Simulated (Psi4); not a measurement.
Psi4 input (wB97X-D/6-31G*):

```
memory 1500 MB

molecule {
0 1
C    -2.11600500    1.43148400    0.54943600
Si   -1.05138600    0.40861900   -0.58678500
C    -1.61241200   -1.37964800   -0.60301400
O     0.51642500    0.53598900   -0.08808300
B     1.59762000   -0.20878300    0.31106900
O     2.77899800    0.41058600    0.60641400
O     1.58129300   -1.57168000    0.44503200
H    -3.15681900    1.42456900    0.21683200
H    -1.77737200    2.46895300    0.57215600
H    -2.08501200    1.04383100    1.57027700
H    -1.11403700    0.94583200   -1.96715400
H    -1.58844300   -1.82300200    0.39630400
H    -1.00703400   -1.99227900   -1.27584900
H    -2.64445200   -1.44215500   -0.95686800
H     2.72367600    1.36295400    0.48834700
H     0.73756500   -1.97563400    0.23017200
symmetry c1
no_reorient
no_com
}

set {
  basis 6-31G*
  reference rks
  scf_type df
  df_basis_scf def2-universal-jkfit
  dft_radial_points 99
  dft_spherical_points 590
  e_convergence 1e-8
  d_convergence 1e-7
  maxiter 150
}

e = energy('wb97x-d')
print_out(f'\nFINAL {e:.10f} DIPOLE {variable("CURRENT DIPOLE")[0]:.6f} {variable("CURRENT DIPOLE")[1]:.6f} {variable("CURRENT DIPOLE")[2]:.6f}\n')
```

Output:

```
   => Loading Basis Set <=

    Name: 6-31G*
    Role: ORBITAL
    Keyword: BASIS
    atoms 1, 3   entry C          line   111 file 6-31gs.gbs
    atoms 2      entry SI         line   268 file 6-31gs.gbs
    atoms 4, 6-7 entry O          line   145 file 6-31gs.gbs
    atoms 5      entry B          line    94 file 6-31gs.gbs
    atoms 8-16   entry H          line    44 file 6-31gs.gbs

   => WB97X-D: Empirical Dispersion <=

    Chai and Head-Gordon Dispersion Correction
    Chai, J.-D.; Head-Gordon, M. (2010), J. Chem. Phys., 132: 6615-6620

        s6 =       1.000000

         ---------------------------------------------------------
                                   SCF
               by Justin Turney, Rob Parrish, Andy Simmonett
                          and Daniel G. A. Smith
                              RKS Reference
         ---------------------------------------------------------

  ==> Geometry <==

    Molecular point group: c1
    Full point group: C1

    Geometry (in Angstrom), charge = 0, multiplicity = 1:

       Center              X                  Y                   Z               Mass
    ------------   -----------------  -----------------  -----------------  -----------------
         C           -2.116005000000     1.431484000000     0.549436000000    12.000000000000
         SI          -1.051386000000     0.408619000000    -0.586785000000    27.976926534650
         C           -1.612412000000    -1.379648000000    -0.603014000000    12.000000000000
         O            0.516425000000     0.535989000000    -0.088083000000    15.994914619570
         B            1.597620000000    -0.208783000000     0.311069000000    11.009305360000
         O            2.778998000000     0.410586000000     0.606414000000    15.994914619570
         O            1.581293000000    -1.571680000000     0.445032000000    15.994914619570
         H           -3.156819000000     1.424569000000     0.216832000000     1.007825032230
         H           -1.777372000000     2.468953000000     0.572156000000     1.007825032230
         H           -2.085012000000     1.043831000000     1.570277000000     1.007825032230
         H           -1.114037000000     0.945832000000    -1.967154000000     1.007825032230
         H           -1.588443000000    -1.823002000000     0.396304000000     1.007825032230
         H           -1.007034000000    -1.992279000000    -1.275849000000     1.007825032230
         H           -2.644452000000    -1.442155000000    -0.956868000000     1.007825032230
         H            2.723676000000     1.362954000000     0.488347000000     1.007825032230
         H            0.737565000000    -1.975634000000     0.230172000000     1.007825032230

  Running in c1 symmetry.

  Rotational constants: A =      0.11679  B =      0.04312  C =      0.03454 [cm^-1]
  Rotational constants: A =   3501.39130  B =   1292.63062  C =   1035.42327 [MHz]
  Nuclear repulsion =  378.694141794966754

  Charge       = 0
  Multiplicity = 1
  Electrons    = 64
  Nalpha       = 32
  Nbeta        = 32

  ==> Algorithm <==

  SCF Algorithm Type is DF.
  DIIS enabled.
  MOM disabled.
  Fractional occupation disabled.
  Guess Type is SAD.
  Energy threshold   = 1.00e-08
  Density threshold  = 1.00e-07
  Integral threshold = 1.00e-12

  ==> Primary Basis <==

  Basis Set: 6-31G*
    Blend: 6-31G*
    Number of shells: 62
    Number of basis functions: 127
    Number of Cartesian functions: 127
    Spherical Harmonics?: false
    Max angular momentum: 2

  ==> DFT Potential <==

   => LibXC <=

    Version 7.1.2
    S. Lehtola, C. Steigemann, M. J. T. Oliveira, and M. A. L. Marques,  SoftwareX 7, 1–5 (2018) (10.1016/j.softx.2017.11.002)

   => Composite Functional: WB97X-D <=

    wB97X-D Hyb-GGA Exchange-Correlation Functional

    J.-D. Chai and M. Head-Gordon,  Phys. Chem. Chem. Phys. 10, 6615–6620 (2008) (10.1039/B810189B)

    Deriv               =              1
    GGA                 =           TRUE
    Meta                =          FALSE

    Exchange Hybrid     =           TRUE
    MP2 Hybrid          =          FALSE

   => Exchange-Correlation Functionals <=

    1.0000   wB97X-D range-separated functional

   => Exact (HF) Exchange <=

    0.7780            HF,LR [omega = 0.2000]
    0.2220               HF

   => LibXC Density Thresholds  <==

    XC_HYB_GGA_XC_WB97X_D:  1.00E-14

   => Molecular Quadrature <=

    Radial Scheme          =       TREUTLER
    Pruning Scheme         =           NONE
    Nuclear Scheme         =       TREUTLER

    Blocking Scheme        =         OCTREE
    BS radius alpha        =              1
    Pruning alpha          =              1
    Radial Points          =             99
    Spherical Points       =            590
    Total Points           =         873111
    Total Blocks           =           6019
    Max Points             =            256
    Max Functions          =            123
    Weights Tolerance      =       1.00E-15

   => Loading Basis Set <=

    Name: DEF2-UNIVERSAL-JKFIT
    Role: JKFIT
    Keyword: DF_BASIS_SCF
    atoms 1, 3   entry C          line   198 file def2-universal-jkfit.gbs
    atoms 2      entry SI         line   737 file def2-universal-jkfit.gbs
    atoms 4, 6-7 entry O          line   318 file def2-universal-jkfit.gbs
    atoms 5      entry B          line   138 file def2-universal-jkfit.gbs
    atoms 8-16   entry H          line    18 file def2-universal-jkfit.gbs

  ==> Integral Setup <==

  SCF_SUBTYPE=INCORE selected. In-core MEM_DF algorithm will be used.
  Using in-core AOs.

  ==> MemDFJK: Density-Fitted J/K Matrices <==

    J tasked:                   Yes
    K tasked:                   Yes
    wK tasked:                  Yes
    Omega:                2.000E-01
    Algorithm:                 Core
    Schwarz Cutoff:           1E-12
    Mask sparsity (%):       5.8404
    Fitting Condition:        1E-10

   => Auxiliary Basis Set <=

  Basis Set: DEF2-UNIVERSAL-JKFIT
    Blend: DEF2-UNIVERSAL-JKFIT
    Number of shells: 242
    Number of basis functions: 881
    Number of Cartesian functions: 881
    Spherical Harmonics?: false
    Max angular momentum: 4

  Cached 25.0% of DFT collocation blocks in 0.553 [GiB].

  Minimum eigenvalue in the overlap matrix is 6.9476577204E-03.
  Reciprocal condition number of the overlap matrix is 1.0146722693E-03.
    Using symmetric orthogonalization.

  ==> Pre-Iterations <==

  SCF Guess: Superposition of Atomic Densities via on-the-fly atomic UHF (no occupation information).

   -------------------------
    Irrep   Nso     Nmo
   -------------------------
     A        127     127
   -------------------------
    Total     127     127
   -------------------------

  ==> Iterations <==

                           Total Energy        Delta E     RMS |[F,P]|

   @DF-RKS iter SAD:  -620.46633763413286   -6.20466e+02   0.00000e+00
   @DF-RKS iter   1:  -621.29633877889364   -8.30001e-01   8.18192e-03 ADIIS/DIIS
   @DF-RKS iter   2:  -621.38758081154765   -9.12420e-02   7.69642e-03 ADIIS/DIIS
   @DF-RKS iter   3:  -621.73546682262668   -3.47886e-01   6.18818e-04 ADIIS/DIIS
   @DF-RKS iter   4:  -621.73792560197899   -2.45878e-03   1.92926e-04 ADIIS/DIIS
   @DF-RKS iter   5:  -621.73823020209386   -3.04600e-04   5.10236e-05 DIIS
   @DF-RKS iter   6:  -621.73824658897729   -1.63869e-05   2.35832e-05 DIIS
   @DF-RKS iter   7:  -621.73825009894438   -3.50997e-06   4.71288e-06 DIIS
   @DF-RKS iter   8:  -621.73825029772297   -1.98779e-07   7.14284e-07 DIIS
   @DF-RKS iter   9:  -621.73825030539217   -7.66920e-09   1.97991e-07 DIIS
   @DF-RKS iter  10:  -621.73825030579451   -4.02338e-10   9.07923e-08 DIIS
  Energy and wave function converged.

  ==> Post-Iterations <==

   Electrons on quadrature grid:
      Ntotal   =   63.9999905619 ; deviation = -9.438e-06

    Orbital Energies [Eh]
    ---------------------

    Doubly Occupied:

       1A    -66.303605     2A    -19.270232     3A    -19.269713
       4A    -19.265348     5A    -10.291874     6A    -10.282390
       7A     -6.910805     8A     -5.413083     9A     -3.759829
      10A     -3.757003    11A     -3.756473    12A     -1.136681
      13A     -1.096899    14A     -1.086174    15A     -0.819303
      16A     -0.792393    17A     -0.671222    18A     -0.652127
      19A     -0.569554    20A     -0.540297    21A     -0.522490
      22A     -0.516344    23A     -0.495988    24A     -0.491567
      25A     -0.484624    26A     -0.478364    27A     -0.436710
      28A     -0.431196    29A     -0.424174    30A     -0.389505
      31A     -0.382445    32A     -0.378759

    Virtual:

      33A      0.122848    34A      0.135341    35A      0.150641
      36A      0.178954    37A      0.190830    38A      0.195829
      39A      0.204508    40A      0.216263    41A      0.224681
      42A      0.246941    43A      0.248331    44A      0.258350
      45A      0.279417    46A      0.304013    47A      0.352464
      48A      0.397083    49A      0.412790    50A      0.446420
      51A      0.453422    52A      0.475380    53A      0.526051
      54A      0.572456    55A      0.585126    56A      0.643996
      57A      0.661146    58A      0.667782    59A      0.694454
      60A      0.804895    61A      0.813390    62A      0.818862
      63A      0.825566    64A      0.834155    65A      0.857646
      66A      0.906270    67A      0.920968    68A      0.950856
      69A      0.977171    70A      0.985718    71A      0.998807
      72A      1.003129    73A      1.032790    74A      1.035409
      75A      1.058305    76A      1.091662    77A      1.097061
      78A      1.108002    79A      1.174243    80A      1.200877
      81A      1.215626    82A      1.261122    83A      1.283920
      84A      1.310405    85A      1.321603    86A      1.354946
      87A      1.396263    88A      1.409100    89A      1.420619
      90A      1.539593    91A      1.611912    92A      1.669341
      93A      1.699903    94A      1.763940    95A      1.786905
      96A      1.813677    97A      1.836121    98A      1.839878
      99A      1.843500   100A      1.862483   101A      1.872358
     102A      1.959343   103A      1.981166   104A      2.164634
     105A      2.213562   106A      2.308270   107A      2.320831
     108A      2.351597   109A      2.362920   110A      2.365267
     111A      2.386571   112A      2.478576   113A      2.502273
     114A      2.521627   115A      2.539982   116A      2.749786
     117A      2.847623   118A      2.975883   119A      2.980125
     120A      3.098797   121A      3.117599   122A      3.710994
     123A      3.940648   124A      4.078396   125A      4.155143
     126A      4.259122   127A      4.302718

    Final Occupation by Irrep:
              A
    DOCC [    32 ]
    NA   [    32 ]
    NB   [    32 ]

  @DF-RKS Final Energy:  -621.73825030579451

   => Energetics <=

    Nuclear Repulsion Energy =            378.6941417949667539
    One-Electron Energy =               -1607.5412612629818341
    Two-Electron Energy =                 652.8427249376763939
    DFT Exchange-Correlation Energy =     -45.7265849610085979
    Empirical Dispersion Energy =          -0.0072708144472242
    VV10 Nonlocal Energy =                  0.0000000000000000
    Total Energy =                       -621.7382503057945087

Computation Completed

Properties will be evaluated at   0.000000,   0.000000,   0.000000 [a0]

Properties computed using the SCF density matrix

 Multipole Moments:

 ------------------------------------------------------------------------------------
     Multipole            Electronic (a.u.)      Nuclear  (a.u.)        Total (a.u.)
 ------------------------------------------------------------------------------------

 L = 1.  Multiply by 2.5417464519 to convert [e a0] to [Debye]
 Dipole X            :         -1.3039003           -0.0000113           -1.3039116
 Dipole Y            :          0.3072449           -0.0000076            0.3072373
 Dipole Z            :         -0.2010305            0.0000151           -0.2010154
 Magnitude           :                                                    1.3546171

 ------------------------------------------------------------------------------------

FINAL -621.7382503058 DIPOLE -1.303912 0.307237 -0.201015

*** Psi4 exiting successfully. Buy a developer a beer!
```

The geometry given is a B3LYP-D3(BJ)/def2-TZVP minimum.
